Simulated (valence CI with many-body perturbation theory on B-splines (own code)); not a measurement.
# Level structure of Ac³⁸⁺

Computed by relativistic CI+MBPT: five valence electrons over a frozen Dirac-Fock core [Kr] 4d10, a basis of 7 s, 7 p, 7 d, 7 f, 4 g, 2 h functions for each j, with the one-electron correlation potential Σ1 (screened to all orders), the two-electron term Σ2, the three-electron term Σ3, Breit, model QED; selected single and double excitations, second order for the rest, scaled by the run's own slope (own B-spline code, finite nucleus).

The last digits are not significant, and no measured levels were compared; by estimate large intervals hold to a few tenths of a per cent, small ones and those within an open d or f shell to about a per cent. Among the levels kept, up to 950 cm⁻¹ of a level comes from second order outside the variational space, and about a tenth of that is noise between levels of different J, which matters for small intervals. Only levels of the ground parity were solved; by the run's estimate the other parity begins above the list, which can be wrong where configurations are misplaced.

Levels 46 to 90 of 194, with energies above the lowest level, (4f5/2^5) J=5/2. "Leading %" is the weight of the configuration and term that name the level; weights of strongly mixed levels are sums over their largest components and can fall short. In the jj column 3d3/2^4 stands for four electrons in 3d with j = 3/2. Lifetimes count E1, E2, E3, M1 and M2 decay at the calculated energies, and are blank where another channel may lead or the interval is too uncertain; long ones can be off by a factor of two.

```csv
No.,Configuration,Term,J,E (cm⁻¹),Leading %,g,Leading jj,Lifetime
46,4f5,4I°,11/2,243320,43,1.029,4f5/2^2 4f7/2^3 (48 %),46.5 μs
47,4f5,4F°,9/2,246370,29,1.048,4f5/2^3 4f7/2^2 (71 %),168 μs
48,4f5,6H°,13/2,248250,33,1.065,4f5/2^2 4f7/2^3 (66 %),37.3 μs
49,4f5,4G°,7/2,250300,26,1.107,4f5/2^3 4f7/2^2 (52 %),50.7 μs
50,4f5,2K°,15/2,251090,27,1.075,4f5/2^2 4f7/2^3 (64 %),46.8 μs
51,4f5,4F°,5/2,251150,36,1.186,4f5/2^3 4f7/2^2 (87 %),200 μs
52,4f5,2I°,13/2,258450,27,1.057,4f5/2^3 4f7/2^2 (86 %),126 μs
53,4f5,2H°,11/2,259280,34,1.061,4f5/2^3 4f7/2^2 (60 %),48.7 μs
54,4f5,4D°,3/2,260460,45,1.208,4f5/2^2 4f7/2^3 (58 %),28.2 μs
55,4f5,4G°,5/2,266210,48,0.818,4f5/2^2 4f7/2^3 (82 %),27.8 μs
56,4f5,4K°,17/2,266510,53,1.087,4f5/2^2 4f7/2^3 (92 %),62.7 μs
57,4f5,4G°,9/2,267410,34,1.059,4f5/2^3 4f7/2^2 (47 %),35.9 μs
58,4f5,4P°,1/2,269970,67,1.797,4f5/2^3 4f7/2^2 (59 %),37.9 μs
59,4f5,4H°,7/2,271310,30,1.034,4f5/2^2 4f7/2^3 (54 %),35.7 μs
60,4f5,4M°,19/2,276450,54,1.042,4f5/2^2 4f7/2^3 (93 %),69.7 μs
61,4f5,2G°,9/2,278100,28,1.072,4f5/2^2 4f7/2^3 (73 %),39.9 μs
62,4f5,4K°,15/2,278700,54,1.052,4f5/2^2 4f7/2^3 (95 %),63.3 μs
63,4f5,4F°,7/2,282230,30,1.177,4f5/2^2 4f7/2^3 (59 %),69.8 μs
64,4f5,4G°,11/2,284260,24,1.106,4f5/2^2 4f7/2^3 (51 %),54.8 μs
65,4f5,4I°,9/2,284660,22,1.064,4f5/2^2 4f7/2^3 (68 %),38.3 μs
66,4f5,4M°,21/2,286850,50,1.045,4f5/2^2 4f7/2^3 (89 %),82.8 μs
67,4f5,4L°,19/2,287270,54,1.064,4f5/2^2 4f7/2^3 (97 %),64.4 μs
68,4f5,4H°,13/2,289390,38,1.073,4f5/2^2 4f7/2^3 (57 %),62.0 μs
69,4f5,4P°,1/2,291540,52,1.427,4f5/2^2 4f7/2^3 (55 %),40.2 μs
70,4f5,2M°,17/2,293920,44,1.024,4f5/2^2 4f7/2^3 (83 %),76.5 μs
71,4f5,4F°,3/2,294410,27,1.103,4f5/2^2 4f7/2^3 (53 %),37.8 μs
72,4f5,2F°,5/2,296270,25,1.013,4f5/2^2 4f7/2^3 (72 %),37.9 μs
73,4f5,4H°,7/2,298640,22,1.071,4f5/2^2 4f7/2^3 (44 %),53.1 μs
74,4f5,4H°,11/2,299300,31,1.065,4f5/2^2 4f7/2^3 (74 %),55.4 μs
75,4f5,4G°,9/2,301900,32,1.066,4f5/2^3 4f7/2^2 (57 %),87.4 μs
76,4f5,4P°,5/2,305130,27,1.336,4f5/2^2 4f7/2^3 (69 %),49.0 μs
77,4f5,2K°,13/2,306200,41,1.054,4f5/2^2 4f7/2^3 (63 %),54.3 μs
78,4f5,2H°,11/2,308690,22,1.057,4f5/2^2 4f7/2^3 (75 %),59.5 μs
79,4f5,4H°,7/2,308860,36,0.974,4f5/2^2 4f7/2^3 (64 %),33.3 μs
80,4f5,2L°,17/2,308890,43,1.070,4f5/2^3 4f7/2^2 (59 %),363 μs
81,4f5,4I°,15/2,310630,45,1.079,4f5/2^2 4f7/2^3 (74 %),64.9 μs
82,4f5,4G°,5/2,312680,30,1.116,4f5/2^2 4f7/2^3 (72 %),28.3 μs
83,4f5,2H°,11/2,315650,34,1.099,4f5/2^2 4f7/2^3 (51 %),
84,4f5,2O°,23/2,315900,100,1.038,4f5/2^2 4f7/2^3 (100 %),223 μs
85,4f5,4F°,3/2,316010,28,1.275,4f5/2^2 4f7/2^3 (61 %),32.0 μs
86,4f5,4I°,13/2,317600,31,1.094,4f5/2^2 4f7/2^3 (46 %),136 μs
87,4f5,2G°,7/2,320570,49,0.989,4f5/2^2 4f7/2^3 (86 %),62.9 μs
88,4f5,2H°,9/2,320860,31,1.082,4f5/2^2 4f7/2^3 (73 %),71.9 μs
89,4f5,4K°,15/2,320990,41,1.064,4f5/2^2 4f7/2^3 (45 %),73.8 μs
90,4f5,2D°,3/2,323310,44,1.106,4f5/2^2 4f7/2^3 (75 %),52.0 μs
```

Where two levels of one J and parity lie close, their mixing, g and order are uncertain.

Run time: the run behind this needed 5.4 min (wall time) on one thread of Intel Xeon at 2.3 GHz. The host was shared with other jobs, which can slow a run.
